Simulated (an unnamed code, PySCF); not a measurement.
Species: rubidium atom, Rb, charge 0, multiplicity 2.

Property: electron affinity (to the singlet state of charge -1; a negative value means that the extra electron is unbound and the number depends on the basis; each state is the SCF solution reached for its spin; for the singlet the Hartree-Fock reference is unstable and T1 is 0.030), in eV. Correlated levels leave the core frozen; radicals and triplets are spin-unrestricted; no spin-orbit term is included. The frozen core is the preceding noble-gas configuration, with the filled d and f shells of earlier blocks. The outer core of K, Ca and their heavier congeners is not correlated, a term that matters for these elements. Elements after Kr use the def2 effective core potentials (scalar-relativistic). Anions need diffuse functions: plain sets have none, and the def2-D sets add few, on some elements no p functions. Basis-set limits of correlation are two-point, X^-3; Hartree-Fock from the larger set. The bracket is a focal-point correction in the basis named.

```csv
level,program,electron affinity (eV)
HF/def2-TZVPPD,unnamed code,?
HF/def2-QZVPPD,unnamed code,-0.13
SVWN5/def2-TZVPD,unnamed code,0.54
PBE/def2-TZVPD,unnamed code,0.48
B3LYP/def2-TZVPD,unnamed code,0.47
PBE0/def2-TZVPD,unnamed code,0.45
M06-2X/def2-TZVPD,PySCF,0.55
wB97X-V/def2-TZVPD,unnamed code,?
SCS-MP2/def2-SVPD,unnamed code,?
SCS-MP2/def2-TZVPPD,unnamed code,0.28
SCS-MP2/def2-QZVPPD,unnamed code,?
CCSD/def2-QZVPPD,unnamed code,0.44
CCSD(T)/def2-TZVPPD,unnamed code,0.43
"RI-MP2/CBS(def2-TZVPPD,def2-QZVPPD)+[CCSD(T)-MP2]/def2-SVPD",unnamed code,0.48
```

Problem. Complete the blanks.

Solution. 
- HF/def2-TZVPPD, electron affinity (eV): -0.16
- wB97X-V/def2-TZVPD, electron affinity (eV): 0.35
- SCS-MP2/def2-SVPD, electron affinity (eV): 0.26
- SCS-MP2/def2-QZVPPD, electron affinity (eV): 0.32

The unnamed code is a quantum-chemistry and plane-wave program.
